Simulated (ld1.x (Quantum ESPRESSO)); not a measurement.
# Logarithmic derivatives: potassium, PAW

* Element: potassium (K)
* Generator: ld1.x (Quantum ESPRESSO) 7.5
* Type: PAW
* Functional: PBEsol
* Relativity: scalar-relativistic
* Frozen core: [Ne]
* Valence charge: 9
* Reference configuration: 3s2 3p6 3d0.5 4s0.5 4p0
* Partial waves: 3s (bound): rcut 2.15, rcutus 2.60 bohr; 4s (bound): rcut 2.15, rcutus 2.60 bohr; 3p (bound): rcut 2.25, rcutus 3.10 bohr; 4p (bound, empty): rcut 2.25, rcutus 3.10 bohr; 3d (bound): rcut 3.80, rcutus 4.80 bohr; 3d channel at 0.35 Ry: rcut 3.80, rcutus 4.80 bohr
* Local potential: all-electron potential smoothed inside 4.30 bohr (lloc = -1)
* Core correction: Bessel-smoothed model core inside 1.85 bohr
* Augmentation charge: BESSEL, radius 2.30 bohr

The phase is arctan(r·u′/u) with u = r·R(r), unwrapped; energies in Ry, scanned from -5 to 5 Ry. A pole is an energy at which the radial function vanishes at the test radius. The pseudo phase is shifted by a multiple of π to meet the all-electron one at the reference energy, and phase errors are pseudo minus all-electron; the curves can meet again beyond the range given. Levels narrower than the energy grid can be missing from the lists of poles.

Task: For each channel, where are the poles, and over which energies does the pseudopotential scatter like the atom?

Result:

```
channel  radius (bohr)  reference energy (Ry)  poles, all-electron  poles, pseudo  unbroken range about the reference energy with phases within 0.05 rad  phase error 1 Ry above the reference energy (rad)
      s           5.20                  -0.21     0.10, 1.95, 4.79     0.11, 2.18                                                              below 0.6                                             +0.188
      p           5.20                  -0.09           0.45, 2.37     0.46, 2.74                                                              below 1.0                                             +0.032
      d           5.20                  -0.03     0.15, 1.17, 3.08     0.15, 1.32                                                              below 1.3                                             +0.031
```

Phases in the s channel:

```
E (Ry)  all-electron  pseudo
 -5.00         1.482   1.482
 -4.74         1.480   1.480
 -4.48         1.477   1.477
 -4.22         1.474   1.474
 -3.96         1.471   1.471
 -3.70         1.467   1.467
 -3.44         1.463   1.463
 -3.18         1.458   1.458
 -2.92         1.452   1.452
 -2.66         1.448   1.448
 -2.40         1.439   1.439
 -2.14         1.429   1.430
 -1.88         1.418   1.418
 -1.62         1.404   1.404
 -1.36         1.384   1.384
 -1.10         1.355   1.355
 -0.84         1.306   1.306
 -0.58         1.194   1.194
 -0.32         0.585   0.586
 -0.06        -1.372  -1.371
  0.20        -1.636  -1.632
  0.46        -1.790  -1.775
  0.72        -2.131  -2.040
  0.98        -3.869  -3.427
  1.24        -4.472  -4.381
  1.50        -4.611  -4.565
  1.76        -4.678  -4.643
  2.02        -4.724  -4.689
  2.28        -4.767  -4.725
  2.54        -4.817  -4.758
  2.80        -4.902  -4.793
  3.06        -5.151  -4.842
  3.32        -6.881  -4.927
  3.58        -7.593  -5.168
  3.84        -7.723  -6.645
  4.10        -7.780  -7.526
  4.36        -7.814  -7.687
  4.62        -7.839  -7.753
  4.88        -7.861  -7.790
```

Cost: the run behind this needed 1.6 s of wall time on one thread (processor not recorded).
